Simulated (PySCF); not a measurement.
Es⁷³⁺: ionisation energy

Es⁷³⁺ [Ar] 3d8 [3d3/2^4 3d5/2^4, M_J = 4] → Es⁷⁴⁺ [Ar] 3d7 [3d3/2^4 3d5/2^3, M_J = 9/2], as a difference of total energies. Calculation: PySCF 2.14, in an uncontracted even-tempered set (15 s from 28 bohr⁻², ratio 2.8; 13 p from 36 bohr⁻², ratio 2.8; 8 d from 36 bohr⁻², ratio 2.8; 3 f from 120 bohr⁻², ratio 3); the two-component X2C-1e Hamiltonian. Correlated levels: [Ne] frozen; the 70 highest virtual spinors dropped. "Screened" scales the spin-orbit matrix elements by Boettger's factors to mimic the two-electron term; Breit and QED terms are absent.

```json
{"method": "GHF (spin-free)", "ionisation energy (eV)": "9440.7"}
{"method": "GMP2 (spin-free)", "ionisation energy (eV)": "9441.9"}
{"method": "GHF (screened spin-orbit)", "ionisation energy (eV)": "9332.2"}
{"method": "GMP2 (screened spin-orbit)", "ionisation energy (eV)": "9333.3"}
```

Breit and QED terms and the two-electron picture change are absent.

The spin-free rows relax to the high-spin LS determinant and lack the spin-orbit shift.

The labels give the starting determinants; with spin-orbit coupling the two ends relaxed to ⟨J²⟩ = 20.00, ⟨L²⟩ = 13.61, ⟨S²⟩ = 1.90 and ⟨J²⟩ = 24.75, ⟨L²⟩ = 16.84, ⟨S²⟩ = 2.54.

For comparison: 9330 ± 90 eV (theoretical estimate listed by NIST; NIST Atomic Spectra Database, ionization energies).
